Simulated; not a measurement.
Reactions of C6H10O2Sn, SMILES `CC1=CC(C)=[O+][Sn-]([CH3])[O]1`.

Computed with an electronic-structure code on PBE0-D4/def2-TZVP structures; ΔE is electronic, products minus reactants. CCSD(T)/CBS adds triple-zeta CCSD(T) − MP2 to the extrapolated MP2 energy (def2 sets, frozen cores). This one scheme is used for every species, atoms too. For atomizations the MP2-based limit and the directly extrapolated one differ by several kJ/mol either way, and by 10 to 25 for some Ge, Se and Sn compounds, so smaller differences from it don't rank the levels. Functionals use def2-TZVPP. B3LYP here is the variant with VWN-RPA as its local correlation; programs differ in this. Open shells (•) are unrestricted, without spin–orbit coupling. Spin–orbit coupling would lower the free atoms: a little for C, O; strongly for Sn. Elements past krypton have def2 core potentials. For Ge, Sn outer-core shells are correlated without core-valence functions, so the limit isn't a true one: a few kJ/mol of doubt a bond, and 10 to 20 or more in all where bonds break to atoms. Scalar relativity is left out up to krypton. One conformer a species, not always the lowest.

```tsv
reaction	CCSD(T)/CBS(def2) (kJ/mol)
`CC1=CC(C)=[O+][Sn-]([CH3])[O]1` + H₂O → `CC1=CC(C)=[O+][Sn-]([OH])[O]1` + CH₄	-95
`CC1=CC(C)=[O+][Sn-]([CH3])[O]1` + `OB(O)F` → `CC1=CC(C)=[O+][B-](O)(F)O1` + `[CH3][Sn][OH]`	88
`CC1=CC(C)=[O+][Sn-]([CH3])[O]1` + HCl → `CC1=CC(C)=[O+][Sn-]([Cl])[O]1` + CH₄	-179
`CC1=CC(C)=[O+][Sn-]([CH3])[O]1` + `C[CH2][Al]([OH])[F]` → `C[CH2][Sn][CH3]` + `CC1=CC(C)=[O+][Al-]([OH])([F])[O]1`	?
`CC1=CC(C)=[O+][Sn-]([CH3])[O]1` + `[OH][Ge]([F])([F])[SiH3]` → `CC1=CC(C)=[O+][Sn-]([OH])[O]1` + `[CH3][Ge]([F])([F])[SiH3]`	-43
`CC1=CC(C)=[O+][Sn-]([CH3])[O]1` + `[OH][Al]([Cl])[Cl]` → `CC1=CC(C)=[O+][Al-]([Cl])([Cl])[O]1` + `[CH3][Sn][OH]`	?
`CC1=CC(C)=[O+][Sn-]([CH3])[O]1` + `[CH3][Al]([OH])[F]` → `[CH3][Sn][F]` + `CC1=CC(C)=[O+][Al-]([CH3])([OH])[O]1`	-14
`CC1=CC(C)=[O+][Sn-]([CH3])[O]1` → 6 C• + 10 H• + 2 O• + Sn•	7948
```

Problem. Fill in the missing values. (An estimate is asked.)

Solution. Computed: `CC1=CC(C)=[O+][Sn-]([CH3])[O]1` + `C[CH2][Al]([OH])[F]` → `C[CH2][Sn][CH3]` + `CC1=CC(C)=[O+][Al-]([OH])([F])[O]1`: -84.1 kJ/mol; `CC1=CC(C)=[O+][Sn-]([CH3])[O]1` + `[OH][Al]([Cl])[Cl]` → `CC1=CC(C)=[O+][Al-]([Cl])([Cl])[O]1` + `[CH3][Sn][OH]`: -62.0 kJ/mol.

Largest T1 diagnostic: 0.017, for `CC1=CC(C)=[O+][Sn-]([OH])[O]1`.

Wall-clock times of runs on species here (2 to 21 atoms): PBE0-D4/def2-TZVPP single point (19 runs), 0.2 to 18 s each on 2 to 5 threads, plus one NVIDIA H100 GPU for 7 of the runs; PBE0-D4/def2-TZVP relaxation (19 runs), 0.65 s to 1.8 min each on 2 to 5 threads, plus one NVIDIA H100 GPU for 8 of the runs; CCSD(T)/def2-TZVPP single point (19 runs), 0.25 s to 3.4 min each on 2 to 5 threads, plus one NVIDIA H100 GPU for 9 of the runs; PBE0-D4/def2-TZVP vibrational analysis (11 runs), 0.8 s to 2.4 min each on 2 to 4 threads. They ran on various AMD EPYC and Arm Neoverse processors (where recorded). Some hosts and some GPUs were shared with other jobs. The program was a development build.
